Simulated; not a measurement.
The numbers below are computed, except where a source is named.
Valence configurations of Pu2+ (all share [Rn]). Level of theory: scalar-relativistic Kohn-Sham, r2SCAN, spin-unpolarised, spherical densities, finite nucleus; meta-GGA in the generalised Kohn-Sham scheme; Fermi nuclear charge, rms radius 5.8948 fm (a radial shooting solver on a logarithmic mesh with Libxc functionals). Energies are relative to 5f6; eigenvalues in eV.

\begin{tabular}{lrrrrr}
valence & E (eV) & e(5f) & e(6d) & e(7p) & e(7s) \\ \hline
5f6 & 0.000 & -14.832 & - & - & - \\
5f5.5 7s0.5 & 0.925 & -17.362 & - & - & -14.831 \\
5f4 7s2 & 8.572 & -25.626 & - & - & -17.793 \\
5f5 7s1 & 2.607 & -20.003 & - & - & -15.893 \\
5f5.5 7p0.5 & 3.326 & -18.046 & - & -10.466 & - \\
5f4.5 7s0.5 7p1 & 10.627 & -24.126 & - & -12.058 & -17.421 \\
5f5 7p1 & 7.707 & -21.361 & - & -11.476 & - \\
5f5 6d1 & 3.238 & -18.301 & -14.055 & - & - \\
5f3.5 7s0.5 7p2 & 25.425 & -31.233 & - & -13.730 & -19.763 \\
5f4 6d1 7p1 & 14.113 & -25.175 & -17.608 & -11.872 & - \\
\end{tabular}

NIST lists [Rn] 5f6 as the ground configuration; this level of theory agrees among the configurations tried. The energies are those of spherical spin-averaged densities, not of single terms.

Cost: 10 timed runs behind this took 0.17 to 0.27 s of wall time each (median 0.2 s), on one thread (processor not recorded).
